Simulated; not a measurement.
Reaction (redistribution): `BN1B[SiH2]1` + `[CH3][GeH]([CH3])[CH3]` → `[BH2][GeH]([CH3])[CH3]` + `CN1B[SiH2]1`

Gas-phase electronic energies from the program, PBE0-D4/def2-TZVP geometries. CBS: MP2 limit from def2 TZ/QZ plus the TZ coupled-cluster correction, frozen cores. Functionals use def2-TZVPP. For Ge outer-core shells are correlated without core-valence functions, which leaves a few kJ/mol of doubt a bond. Scalar relativity is left out up to krypton.

```json
{"species": "`BN1B[SiH2]1`", "B2PLYP energy (Eh)": "-396.77969"}
{"species": "`[CH3][GeH]([CH3])[CH3]`", "B2PLYP energy (Eh)": "-2196.91401"}
{"species": "`[BH2][GeH]([CH3])[CH3]`", "B2PLYP energy (Eh)": "-2183.00963"}
{"species": "`CN1B[SiH2]1`", "B2PLYP energy (Eh)": "-410.62296"}
```

(1) Work out ΔE.

Largest T1 diagnostic among the species: 0.014.

Results:

(1) ΔE = (-2183.00963) + (-410.62296) − (-396.77969) − (-2196.91401) = 0.06111 Eh = +160.4 kJ/mol. CCSD(T)/CBS gives +156.8 kJ/mol.

From PBE to PBE0 (25 % exact exchange), in def2-TZVPP and without D4, ΔE moves by +5.6 kJ/mol.

Wall-clock times of runs on species here (9 to 14 atoms): PBE0-D4/def2-TZVPP single point (4 runs), 2.6 to 3.3 s each; CCSD(T)/def2-TZVPP single point (4 runs), 58 s to 3.1 min each. They ran on 2 to 4 threads of Arm Neoverse V2 or Intel Xeon Platinum 8488C. The hosts were shared with other jobs. The program was a development build.
